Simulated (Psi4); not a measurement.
Psi4 was given this input:
```
memory 2 GB

molecule {
0 2
  Si    1.65763983    0.18314501    0.25440143
  C     0.06382217   -0.17599833   -0.63345436
  Si   -1.68326469   -0.11248097   -0.00006696
  H     2.54936727   -0.98178806    0.16588454
  H     2.33758802    1.32021749   -0.38281448
  H     1.39028229    0.49486312    1.65803440
  H     0.16857909   -0.46487978   -1.67319845
  H    -2.29097586   -1.44875685   -0.07982525
  H    -2.48195771    0.79589703   -0.83494478
  H    -1.69706811    0.35114051    1.38690757
}

set basis sto-3g
set reference uks

energy('svwn')
print_variables()
```

### Question
What does this run give for the nuclear repulsion energy, <S^2>, total energy, number of basis functions?

### Answer

```
Property                         Result
-------------------------  ------------
nuclear repulsion energy    139.1339 Eh
<S^2>                             0.753
total energy               -612.0386 Eh
number of basis functions            30
```

These values belong to the state on which the SCF converged, which isn't shown to be the lowest.
